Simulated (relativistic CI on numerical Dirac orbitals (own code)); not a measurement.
Computed by Dirac-Coulomb-Breit CI, orbitals from a KLI potential per configuration, model QED (radiative potential, 1s self-energy scaled to tabulated hydrogen-like ionisation energies up to Z = 110 and extrapolated), unscaled Slater integrals (own radial code, finite nucleus).

The strongest absorption lines from the ground level of an ion, among the configurations computed and to levels below about 1760 eV (vacuum wavelength in nm, gf): 0.74120 (0.94), 0.74140 (1.9), 0.74339 (1), 1.8740 (4.2), 1.9060 (4.3), 1.9076 (6.4), 2.4649 (1.9), 2.4689 (1.4).

Q: Which ion is it?
A. Ts72+
B. Db60+
C. Ts70+
D. Ts74+

A: A. Ts72+ has 45 electrons and the ground level 4s2.4p6.4d9 2D_5/2; the strongest line goes to 4s2.4p6.4d8.4f 2F°_7/2. The pattern of lines fixes the number of electrons, and along that sequence the line energies rise steadily with the charge (about as its square where n changes within one kind of shell, about linearly where n is kept but much faster in heavy ions where fine structure, which grows about as Z⁴, sets the gap, and irregularly where shells cross), which fixes Z. Configurations outside the model, such as inner-shell arrays, can give stronger lines. At this charge energies of transitions that change n are usually good to better than 1 %, and those within a shell (Δn = 0) to a few per cent.

LS names give the leading component of a level, which can be under half, so a name can repeat, a term be missing and a line seem to break the LS rules.

Timing: the calculation behind this took 2 s on one thread of Intel Xeon Platinum 8375C (Ice Lake). The host was shared, so the time is rough.
